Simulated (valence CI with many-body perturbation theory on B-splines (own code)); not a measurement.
# E1 line list for Cm64+

Calculated by relativistic CI+MBPT: four valence electrons over a frozen Dirac-Fock core [Ar] 3d10, radial functions for each j: 11 s, 11 p, 9 d, 7 f, 5 g, 2 h, 1 i, with the one-electron correlation potential Σ1 (screened to all orders), the two-electron term Σ2, the three-electron term Σ3, Breit, model QED; selected single and double excitations, second order for the rest (own B-spline code, finite nucleus).

No measured spectrum was set against this ion. As an estimate, large intervals hold to a few tenths of a per cent, small ones and those within an open d or f shell to about a per cent.

Lines 101 to 150 of 269 in falling wavelength, among levels below 1317.6 eV, chosen from the strongest by gf and those to the six lowest levels. Wavelengths and rates use the calculated energies. Electric multipoles are in the length gauge, E1 and E2 with the static RPA response of the core. Weak lines are less certain than strong ones. Lines between different terms over intervals too small for the method are left out, as are lines whose strength nearly cancels. The highest levels of a list are the least certain.

Levels are named by their leading jj configuration (3d3/2^4 stands for four electrons in 3d with j = 3/2), which in mixed levels can hold well under half, so a name can repeat and another be missing. Letters in brackets count levels of one name in rising energy.

```csv
λ vac (nm),Upper,Lower,A (s⁻¹),S (a.u.)
3.899,(4s^2 4p3/2 4d5/2) J=2,(4s^2 4p3/2^2) J=2,6.03e+11,8.81e-02
3.871,(4s^2 4p1/2 4d5/2) J=2,(4s^2 4p1/2 4p3/2) J=2,1.34e+11,1.93e-02
3.862,(4s 4p1/2 4p3/2 4d5/2) J=2 [a],(4s 4p1/2 4p3/2^2) J=2 [a],6.39e+11,9.08e-02
3.862,(4s 4p1/2 4p3/2 4d5/2) J=1 [c],(4s 4p1/2 4p3/2^2) J=1 [b],1.59e+11,1.36e-02
3.856,(4s 4p1/2 4p3/2 4d5/2) J=0,(4s 4p1/2 4p3/2^2) J=1 [b],9.09e+11,2.57e-02
3.854,(4s 4p1/2 4p3/2 4d5/2) J=3 [b],(4s 4p1/2 4p3/2^2) J=3,5.85e+11,1.16e-01
3.852,(4s^2 4p1/2 4d5/2) J=3,(4s^2 4p1/2 4p3/2) J=2,8.57e+11,1.69e-01
3.839,(4s 4p1/2 4p3/2 4d5/2) J=2 [c],(4s 4p1/2 4p3/2^2) J=1 [b],1.58e+11,2.20e-02
3.826,(4s^2 4p1/2 4f5/2) J=2,(4s^2 4p1/2 4d3/2) J=1,4.81e+11,6.65e-02
3.825,(4s 4p1/2^2 4d5/2) J=3,(4s 4p1/2^2 4p3/2) J=2,8.22e+11,1.59e-01
3.817,(4s 4p1/2 4p3/2 4d5/2) J=1 [c],(4s 4p1/2 4p3/2^2) J=1 [a],9.36e+11,7.71e-02
3.812,(4s 4p1/2 4p3/2 4d5/2) J=2 [c],(4s 4p1/2 4p3/2^2) J=2 [b],1.91e+11,2.60e-02
3.811,(4s 4p1/2 4p3/2 4d5/2) J=0,(4s 4p1/2 4p3/2^2) J=1 [a],4.47e+11,1.22e-02
3.811,(4s 4p1/2 4p3/2 4d5/2) J=4 [b],(4s 4p1/2 4p3/2^2) J=3,5.92e+11,1.46e-01
3.802,(4s 4p1/2 4p3/2 4d5/2) J=2 [b],(4s 4p1/2 4p3/2^2) J=3,2.13e+11,2.89e-02
3.800,(4s^2 4p1/2 4d5/2) J=2,(4s^2 4p1/2 4p3/2) J=1,9.80e+11,1.33e-01
3.800,(4s^2 4p3/2 4d5/2) J=1,(4s^2 4p3/2^2) J=0,1.10e+12,8.95e-02
3.794,(4s 4p1/2 4p3/2 4d5/2) J=2 [c],(4s 4p1/2 4p3/2^2) J=1 [a],6.12e+11,8.25e-02
3.793,(4s 4p1/2 4p3/2 4d5/2) J=3 [d],(4s 4p1/2 4p3/2^2) J=2 [b],1.49e+12,2.80e-01
3.787,(4s 4p1/2 4p3/2 4d5/2) J=2 [d],(4s 4p1/2 4p3/2^2) J=1 [b],1.21e+12,1.62e-01
3.781,(4s 4p1/2 4p3/2 4d5/2) J=1 [b],(4s 4p1/2 4p3/2^2) J=0,6.14e+11,4.92e-02
3.770,(4s 4p1/2 4p3/2 4d5/2) J=3 [a],(4s 4p1/2 4p3/2^2) J=2 [a],9.73e+11,1.80e-01
3.762,(4s 4p1/2 4p3/2 4d5/2) J=2 [d],(4s 4p1/2 4p3/2^2) J=2 [b],2.16e+11,2.84e-02
3.744,(4s 4p1/2 4p3/2 4d5/2) J=2 [d],(4s 4p1/2 4p3/2^2) J=1 [a],4.52e+11,5.85e-02
3.736,(4s 4p1/2 4p3/2 4d5/2) J=3 [c],(4s 4p1/2 4p3/2^2) J=3,3.38e+10,6.09e-03
3.729,(4s^2 4p3/2 4d5/2) J=3,(4s 4p1/2^2 4d3/2) J=2,9.14e+10,1.64e-02
3.708,(4s 4p1/2 4p3/2 4d5/2) J=4 [c],(4s 4p1/2 4p3/2^2) J=3,9.43e+11,2.14e-01
3.706,(4s^2 4p3/2 4d5/2) J=3,(4s^2 4p3/2^2) J=2,1.90e+12,3.33e-01
3.700,(4s 4p1/2 4p3/2 4d5/2) J=3 [b],(4s 4p1/2 4p3/2^2) J=2 [a],4.14e+11,7.25e-02
3.691,(4s 4p1/2^2 4d5/2) J=2,(4s 4p1/2^2 4p3/2) J=2,1.37e+11,1.69e-02
3.686,(4s 4p1/2 4p3/2 4d5/2) J=1 [a],(4s 4p1/2 4p3/2^2) J=2 [a],1.41e+11,1.05e-02
3.684,(4s 4p1/2 4p3/2 4d5/2) J=1 [c],(4s 4p1/2 4p3/2^2) J=0,7.32e+10,5.42e-03
3.667,(4s 4p1/2^2 4f5/2) J=2,(4s 4p1/2^2 4d3/2) J=2,1.03e+11,1.26e-02
3.650,(4s^2 4p3/2 4d5/2) J=1,(4s^2 4p3/2^2) J=2,1.42e+11,1.02e-02
3.645,(4s 4p1/2^2 4f5/2) J=3,(4s 4p1/2^2 4d3/2) J=2,6.83e+11,1.14e-01
3.616,(4s^2 4p1/2 4f5/2) J=3,(4s^2 4p1/2 4d3/2) J=2,6.91e+11,1.13e-01
3.603,(4s 4p1/2^2 4f5/2) J=2,(4s 4p1/2^2 4d3/2) J=1,7.58e+11,8.75e-02
3.590,(4s 4p1/2 4p3/2 4d5/2) J=3 [c],(4s 4p1/2 4p3/2^2) J=2 [a],4.73e+11,7.57e-02
3.578,(4s 4p1/2 4p3/2 4d5/2) J=2 [c],(4s 4p1/2 4p3/2^2) J=3,4.23e+10,4.79e-03
3.561,(4s 4p1/2 4p3/2 4d5/2) J=3 [d],(4s 4p1/2 4p3/2^2) J=3,1.14e+11,1.78e-02
3.521,(4s^2 4p1/2 4f5/2) J=2,(4s^2 4p1/2 4d3/2) J=2,1.07e+11,1.15e-02
3.324,(4s^2 4p1/2 4f7/2) J=3,(4s^2 4p1/2 4d3/2) J=2,3.96e+06,5.03e-07
3.062,(4s^2 4p1/2 4f5/2) J=2,(4s 4p1/2^2 4p3/2) J=1,7.86e+10,5.57e-03
2.978,(4s^2 4p1/2 4f5/2) J=3,(4s 4p1/2^2 4p3/2) J=2,3.86e+08,3.52e-05
2.913,(4s^2 4p1/2 4f5/2) J=2,(4s 4p1/2^2 4p3/2) J=2,4.51e+08,2.75e-05
2.777,(4s^2 4p1/2 4f7/2) J=3,(4s 4p1/2^2 4p3/2) J=2,1.24e+09,9.18e-05
2.709,(4s 4p1/2 4p3/2 4d3/2) J=4,(4s^2 4p1/2 4d5/2) J=3,5.09e+10,4.49e-03
2.480,(4p1/2^2 4p3/2^2) J=2,(4s^2 4p1/2 4d3/2) J=2,4.82e+06,1.82e-07
2.322,(4s 4p1/2 4p3/2^2) J=2 [a],(4s^2 4p1/2 4p3/2) J=2,2.53e+10,7.81e-04
2.319,(4s 4p1/2 4p3/2 4d5/2) J=2 [a],(4s^2 4p1/2 4d5/2) J=2,7.70e+11,2.37e-02
```

The run behind this took 3.2 min of wall time on one thread of Intel Xeon Platinum 8488C (Sapphire Rapids). The host was shared with other jobs.
